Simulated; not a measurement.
Task: These are the eigenvalues of the occupied orbitals of an atom or ion with whole-number occupations (Ry). Calculated with a radial shooting solver on a logarithmic mesh with Libxc functionals: scalar-relativistic Kohn-Sham, exchange-only PBE, spin-unpolarised, spherical densities, finite nucleus; Fermi nuclear charge, rms radius of each element as measured or else 0.836 A^(1/3) + 0.57 fm.

1s: -15581.56
2s: -3231.235
2p: -2360.436
3s: -874.1790
3p: -643.1043
3d: -513.3640
4s: -254.7805
4p: -180.1534
4d: -130.8882
4f: -86.55846
5s: -68.91525
5p: -43.83787
5d: -25.63192
6s: -13.95688
5f: -9.16171
6p: -6.85802
6d: -1.86498
7s: -1.51085
7p: -0.32650

Which element is it, and in what charge state? The configuration may be excited.

Result: Z = 116, livermorium, charge 0: Lv in [Rn] 5f14 6d10 7s2 7p4. The list shows which subshells hold electrons but not how many an open one holds; the 1s level, -7790.8 hartree, gives Z - s = 124.8 by -(Z - s)^2/2, which with screening and relativity narrows Z to a few neighbours, and the depths of the outer levels then fix element, charge and occupations together.

Time and hardware: the calculation behind this took 0.19 s of wall time on one thread (processor not recorded).
